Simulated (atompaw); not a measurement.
# Plane-wave convergence, PAW (atompaw) potential for Pa

protactinium, PAW, made with atompaw 4.2.0.5 (PBEsol, scalar-relativistic). Core [Xe] 4f14 5d10, reference 5f2 6s2 6p6 6d1 7s2 7p0. Waves: 6s (bound); 7s (bound); 6p (bound); 7p (bound, empty); 6d (bound); 6d channel at 0.75 Ry; 5f (bound); 5f channel at 2.4 Ry. Local part: ultrasoft scheme with l = 4 at 1 Ry, radius 2.50 bohr. Core correction: smooth core density matched at 2.65 bohr. Augmentation charge: sinc compensation charge, radius 2.55 bohr; PAW radius 3.00 bohr; waves and projectors: bloechl.

The pseudo-atom Hamiltonian at the reference potential is diagonalised in spherical Bessel functions j_l(qr) that vanish at 20 bohr, with q² up to the cutoff. All-electron valence levels (Ry): 6s -3.3612, 7s -0.3083, 6p -1.6475, 7p -0.0839, 6d -0.1754, 5f -0.1744.

Problem. How do the lowest levels (Ry) of each channel move with the cutoff, and are there ghosts?

Solution.

```json
{"cutoff (Ry)": "8", "s #1": "-3.3072", "s #2": "-0.3065", "p #1": "-1.5601", "p #2": "-0.0782", "p #3": "0.0523", "d #1": "-0.1688", "f #1": "0.0896", "f #2": "0.1331", "Σ f·Δε (mRy)": "1170.7"}
{"cutoff (Ry)": "10", "s #1": "-3.3421", "s #2": "-0.3076", "p #1": "-1.6120", "p #2": "-0.0816", "p #3": "0.0512", "d #1": "-0.1731", "f #1": "0.0209", "f #2": "0.0975", "Σ f·Δε (mRy)": "645.4"}
{"cutoff (Ry)": "12", "s #1": "-3.3549", "s #2": "-0.3081", "p #1": "-1.6347", "p #2": "-0.0830", "p #3": "0.0508", "d #1": "-0.1747", "f #1": "-0.0588", "f #2": "0.0959", "Σ f·Δε (mRy)": "321.6"}
{"cutoff (Ry)": "15", "s #1": "-3.3592", "s #2": "-0.3082", "p #1": "-1.6453", "p #2": "-0.0837", "p #3": "0.0505", "d #1": "-0.1752", "f #1": "-0.1264", "f #2": "0.0954", "Σ f·Δε (mRy)": "113.8"}
{"cutoff (Ry)": "18", "s #1": "-3.3609", "s #2": "-0.3083", "p #1": "-1.6469", "p #2": "-0.0838", "p #3": "0.0505", "d #1": "-0.1754", "f #1": "-0.1491", "f #2": "0.0953", "Σ f·Δε (mRy)": "55.1"}
{"cutoff (Ry)": "21", "s #1": "-3.3611", "s #2": "-0.3083", "p #1": "-1.6473", "p #2": "-0.0838", "p #3": "0.0505", "d #1": "-0.1754", "f #1": "-0.1619", "f #2": "0.0952", "Σ f·Δε (mRy)": "26.3"}
{"cutoff (Ry)": "25", "s #1": "-3.3611", "s #2": "-0.3083", "p #1": "-1.6475", "p #2": "-0.0838", "p #3": "0.0505", "d #1": "-0.1754", "f #1": "-0.1706", "f #2": "0.0951", "Σ f·Δε (mRy)": "7.7"}
{"cutoff (Ry)": "30", "s #1": "-3.3612", "s #2": "-0.3083", "p #1": "-1.6475", "p #2": "-0.0838", "p #3": "0.0505", "d #1": "-0.1754", "f #1": "-0.1734", "f #2": "0.0951", "Σ f·Δε (mRy)": "1.9"}
{"cutoff (Ry)": "35", "s #1": "-3.3612", "s #2": "-0.3083", "p #1": "-1.6475", "p #2": "-0.0838", "p #3": "0.0505", "d #1": "-0.1754", "f #1": "-0.1742", "f #2": "0.0951", "Σ f·Δε (mRy)": "0.4"}
{"cutoff (Ry)": "40", "s #1": "-3.3612", "s #2": "-0.3083", "p #1": "-1.6475", "p #2": "-0.0838", "p #3": "0.0505", "d #1": "-0.1754", "f #1": "-0.1743", "f #2": "0.0951", "Σ f·Δε (mRy)": "0.1"}
{"cutoff (Ry)": "45", "s #1": "-3.3612", "s #2": "-0.3083", "p #1": "-1.6475", "p #2": "-0.0838", "p #3": "0.0505", "d #1": "-0.1754", "f #1": "-0.1744", "f #2": "0.0951", "Σ f·Δε (mRy)": "0.0"}
{"cutoff (Ry)": "400", "s #1": "-3.3612", "s #2": "-0.3083", "p #1": "-1.6475", "p #2": "-0.0838", "p #3": "0.0505", "d #1": "-0.1754", "f #1": "-0.1744", "f #2": "0.0951", "Σ f·Δε (mRy)": "0.0"}
```

Result: no extra level below or beside the all-electron valence levels (s, p, d, f tested); 10 mRy is reached at 25 Ry and 1 mRy at 35 Ry.

The atompaw run behind this needed 19 s (wall time) on one thread (processor not recorded).
